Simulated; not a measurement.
Two members of one family (C nanocrystals, cubic, H-capped), computed with an electronic-structure code in the gas phase. Binding counts from free atoms in the multiplicity of their measured ground term, without zero-point energy. The structures are stationary points that may keep the symmetry of their start.

First: C22H28 (singlet, charge 0, PBE-D4/def2-SVP geometry).

Cartesian coordinates in Å:
```
C -2.596 -0.153 0.798
C -1.549 -2.222 -0.240
C -1.346 1.148 2.543
C -1.685 2.120 0.253
C -0.629 0.068 -0.769
C 0.284 2.352 -1.335
C 0.620 1.365 0.968
C 1.316 0.309 -2.360
C -0.291 -0.905 1.511
C 0.735 -2.971 0.477
C 1.651 -0.675 -0.056
C 0.394 -1.992 -1.809
C 2.572 1.611 -0.619
C -2.319 1.254 1.355
C -1.290 -0.815 0.324
C -0.237 -2.867 -0.712
C -0.031 0.509 2.072
C -0.363 1.501 -0.229
C 0.689 -0.581 -1.274
C 1.601 1.716 -1.810
C 1.943 0.742 0.479
C 1.018 -1.567 1.031
H -3.072 -0.790 1.575
H -3.310 -0.096 -0.054
H -2.271 -2.153 -1.085
H -2.030 -2.852 0.541
H -1.797 0.538 3.355
H -1.148 2.156 2.968
H -2.382 2.219 -0.607
H -1.495 3.148 0.633
H -1.334 0.144 -1.632
H -0.426 2.451 -2.187
H 0.467 3.380 -0.950
H 0.824 2.385 1.370
H 0.627 0.368 -3.232
H 2.256 -0.160 -2.726
H -0.747 -1.535 2.308
H 0.302 -3.615 1.272
H 1.685 -3.451 0.155
H 2.605 -1.139 -0.397
H -0.290 -1.919 -2.684
H 1.337 -2.453 -2.176
H 2.802 2.623 -0.221
H 3.537 1.168 -0.951
H -3.272 1.716 1.690
H -0.443 -3.881 -1.118
H 0.676 0.429 2.927
H 2.052 2.345 -2.607
H 2.641 0.662 1.342
H 1.720 -1.636 1.892
```

```tsv
level	HOMO (eV)	LUMO (eV)	gap (eV)	binding per atom (eV)
PBE-D4/def2-SVP	-5.87	0.37	6.24	4.98
PBE0-D4/def2-SVP	-7.09	1.22	8.31	4.93
```

Second: C35H36 (singlet, charge 0, PBE-D4/def2-SVP geometry).

```xyz
71

C     1.433    1.846   -0.952
C     1.606   -0.467   -1.888
C     3.501    0.469   -0.510
C     1.894    0.935    1.379
C     2.067   -1.377    0.442
C    -0.442    0.905   -2.313
C    -0.631    3.236   -1.366
C    -0.190    2.330    0.948
C    -2.065    1.389   -0.414
C    -0.283   -1.430   -3.258
C     0.160   -2.335   -0.943
C    -1.888   -0.963   -1.368
C     0.000    0.000    0.000
C     0.472   -0.901    2.309
C    -1.611    0.495    1.876
C    -1.435   -1.858    0.923
C     0.283    1.430    3.258
C     0.631   -3.236    1.366
C    -3.501   -0.469    0.510
C     2.407    0.800   -1.529
C     0.323    2.195   -1.961
C     0.500   -0.156   -2.915
C     0.796    1.297    0.349
C     0.972   -1.061   -0.607
C     2.860   -0.095    0.764
C     1.238    0.389    2.662
C     1.414   -1.963    1.709
C    -1.116    0.338   -1.039
C    -1.274    2.672   -0.093
C    -0.812    1.762    2.238
C    -2.720    0.805    0.853
C    -0.924   -1.994   -1.985
C    -0.464   -2.905    0.345
C    -2.546   -1.509   -0.086
C    -0.654   -0.575    1.296
H     2.000    2.771   -0.696
H     2.300   -1.228   -2.317
H     4.088    1.381   -0.269
H     4.213   -0.271   -0.938
H     2.458    1.864    1.625
H     2.758   -2.134    0.004
H    -1.242    1.145   -3.051
H    -0.078    4.172   -1.132
H    -1.418    3.500   -2.105
H     0.384    3.253    1.196
H    -2.859    1.627   -1.160
H     0.397   -2.185   -3.710
H    -1.067   -1.205   -4.013
H     0.858   -3.087   -1.376
H    -2.683   -0.716   -2.110
H     0.000   -1.311    3.232
H    -2.074    0.079    2.802
H    -1.899   -2.263    1.852
H     0.843    2.351    3.530
H    -0.173    1.039    4.194
H     1.318   -4.007    0.952
H     0.179   -3.666    2.286
H    -4.312   -0.235   -0.215
H    -3.988   -0.875    1.422
H     2.864    1.211   -2.457
H     0.793    2.598   -2.886
H     0.968    0.259   -3.835
H     3.649   -0.340    1.510
H     2.036    0.143    3.397
H     2.211   -2.196    2.450
H    -1.968    3.423    0.346
H    -1.510    2.518    2.663
H    -3.406    1.566    1.286
H    -1.494   -2.919   -2.225
H    -1.036   -3.824    0.091
H    -3.107   -2.438   -0.337
```

Estimate the same table for the second.


```tsv
level	HOMO (eV)	LUMO (eV)	gap (eV)	binding per atom (eV)
PBE-D4/def2-SVP	-5.53	0.14	5.67	5.28
PBE0-D4/def2-SVP	-6.69	1.00	7.68	5.22
```

Cost: 13 timed runs behind this (inputs of 50 to 71 atoms) took 3.8 to 46 s of wall time each (median 19 s), on one NVIDIA H100 GPU, with 2 threads of AMD EPYC 7R13. Of these: PBE-D4/def2-SVP single point (5 runs), 3.8 to 34 s each; PBE0-D4/def2-SVP single point (5 runs), 5.5 to 34 s each; PBE-D4/def2-SVP relaxation (2 runs), 13 to 46 s each. Launch command: `dft run in.yaml --threads 2 --pin off --events-out ev --progress --plain --max-ram 32768MiB --backend cuda --devices 0, --max-vram 18GiB`. Each time covers all that its run computed. The hosts and some GPUs were shared, so the times are rough. The program was a development build.
